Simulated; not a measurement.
Reactions of BBrFH2N (`NB(F)Br`).

Computed with an electronic-structure code on PBE0-D4/def2-TZVP structures; ΔE is electronic, products minus reactants. CCSD(T)/CBS adds triple-zeta CCSD(T) − MP2 to the extrapolated MP2 energy (def2 sets, frozen cores). This one scheme is used for every species, atoms too. DFT in def2-TZVPP. Open shells (•) are unrestricted, without spin–orbit coupling. Spin–orbit coupling would lower the free atoms: clearly for Br. For Br, Ge outer-core shells are correlated without core-valence functions, so the limit isn't a true one: a few kJ/mol of doubt a bond, and 10 to 20 or more in all where bonds break to atoms. Scalar relativity is left out up to krypton. Each species was taken in one conformer, which may not be the lowest.

| reaction | CCSD(T)/CBS(def2) (kJ/mol) |
| --- | --- |
| `NB(F)Br` + CH₃OH → `COB(N)Br` + H–F | ? |
| `NB(F)Br` + H₂ → `FBBr` + NH₃ | 99 |
| `NB(F)Br` → `N[B]F`• + Br• | ? |
| `NB(F)Br` + `CC(C)Br` → `NB(Br)Br` + `CC(C)F` | 79 |
| `NB(F)Br` + `[GeH3][CH2]CBr` → `NB(F)[CH2][GeH3]` + `BrCBr` | 92 |
| `NB(F)Br` + CH₃OH → `COB(N)F` + HBr | -46 |
| `NB(F)Br` + NH₃ → `NB(N)Br` + H–F | 35 |
| `NB(F)Br` + `[OH][Al]([F])[SH]` → `FB(F)Br` + `[NH2][Al]([OH])[SH]` | 79 |
| `NB(F)Br` + CH₃OH → `COB(F)Br` + NH₃ | ? |
| `NB(F)Br` + `O[SiH3]` → `NB(Br)O[SiH3]` + H–F | 1 |

Q: Fill in the missing values. (Estimate.)

A: Computed: `NB(F)Br` + CH₃OH → `COB(N)Br` + H–F: +4.3 kJ/mol; `NB(F)Br` → `N[B]F`• + Br•: +468.9 kJ/mol; `NB(F)Br` + CH₃OH → `COB(F)Br` + NH₃: -20.1 kJ/mol.

Largest T1 diagnostic: 0.014, for `N[B]F`•.

Wall-clock times of runs on species here (2 to 12 atoms): PBE0-D4/def2-TZVPP single point (23 runs), 0.05 to 7 s each; PBE0-D4/def2-TZVP vibrational analysis (19 runs), 0.15 s to 3.4 min each. They ran on 2 to 4 threads of various AMD EPYC, Arm Neoverse and Intel Xeon processors (where recorded). Some hosts were shared, so the times are rough. The program was a development build.
